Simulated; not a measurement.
H$_{5}$N$_{2}$NbOS (`[NH2][Nb]([NH2])([OH])=[S]`). Total charge 0; spin multiplicity 1. Nb: def2 effective core potential.

```xyz
10

N     1.028   -1.146   -0.897
Nb   -0.341   -0.193    0.143
N     0.427    1.364    1.063
O    -1.647    0.445   -1.075
S    -1.105   -1.539    1.632
H     1.352   -2.083   -0.710
H     1.533   -0.746   -1.676
H     0.501    1.470    2.064
H     0.839    2.158    0.593
H    -2.587    0.268   -1.137
```

(1) What are the harmonic wavenumbers in cm⁻¹ at PBE0-D4/def2-TZVP (finite differences of forces, unscaled)? (Best estimate.)

(2) Is this a minimum?

(3) Give the ideal-gas thermochemistry at 298.15 K and 1 bar (rigid rotor, harmonic oscillator; point group Cs, symmetry number 1).

(4) And at 400, 500, 600, 800 and 1000 K?

Results:

(1) The calculation gave: 114, 154, 161, 195, 201, 221, 283, 327, 424, 453, 506, 532, 557, 621, 689, 695, 718, 1532, 1536, 3569, 3572, 3673, 3673, 3925.

(2) Yes, all 24 modes are real.

(3) Zero-point energy 169.5 kJ/mol; H(298) − E = 195.4 kJ/mol; entropy 382.0 J/(mol·K), of which translation 173.2, rotation 116.1, vibration 92.7; G(298) − E = 81.5 kJ/mol.

(4) 
| T (K) | H − E (kJ/mol) | S (J/mol/K) | G − E (kJ/mol) |
| --- | --- | --- | --- |
| 400 | 210.1 | 424.2 | 40.4 |
| 500 | 225.7 | 459.1 | -3.8 |
| 600 | 242.3 | 489.2 | -51.3 |
| 800 | 277.1 | 539.2 | -154.3 |
| 1000 | 313.7 | 580.0 | -266.3 |

Wall-clock times of runs on this molecule (10 atoms): PBE0-D4/def2-TZVP relaxation, 27 s; PBE0-D4/def2-TZVP vibrational analysis, 2.9 min. They ran on 4 threads (processor not recorded). The program was a development build.
